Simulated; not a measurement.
Reactions of `[OH][Sn][Cl]`.

Program: an electronic-structure code. Geometries: PBE0-D4/def2-TZVP. ΔE: electronic, gas phase. CBS: MP2 limit from def2 TZ/QZ plus the TZ coupled-cluster correction, frozen cores. This one scheme is used for every species. DFT in def2-TZVPP. def2 core potentials past Kr. For Sn outer-core shells are correlated without core-valence functions, which leaves a few kJ/mol of doubt a bond. One conformer a species, not always the lowest.

```tsv
reaction	CCSD(T)/CBS(def2) (kJ/mol)
`[OH][Sn][Cl]` + `O[Si]O[SiH3]` → `[SiH3][O][Sn][Cl]` + `O[Si]O`	?
`[OH][Sn][Cl]` + dimethylamine → `C[N](C)[Sn][OH]` + HCl	87
`[OH][Sn][Cl]` + CH₃OH → `C[O][Sn][OH]` + HCl	61
`[OH][Sn][Cl]` + silanol → `[OH][Sn][O][SiH3]` + HCl	36
```

Fill in the missing values. (Estimate.)

The calculation gave: `[OH][Sn][Cl]` + `O[Si]O[SiH3]` → `[SiH3][O][Sn][Cl]` + `O[Si]O`: -15.9 kJ/mol.

Largest T1 diagnostic: 0.017, for `C[O][Sn][OH]`.

Wall-clock times of runs on species here: PBE0-D4/def2-TZVP vibrational analysis (11 runs), 1.5 s to 4.2 min each. They ran on 2 to 4 threads of various AMD EPYC and Arm Neoverse processors (where recorded). Some shared hosts; development build.
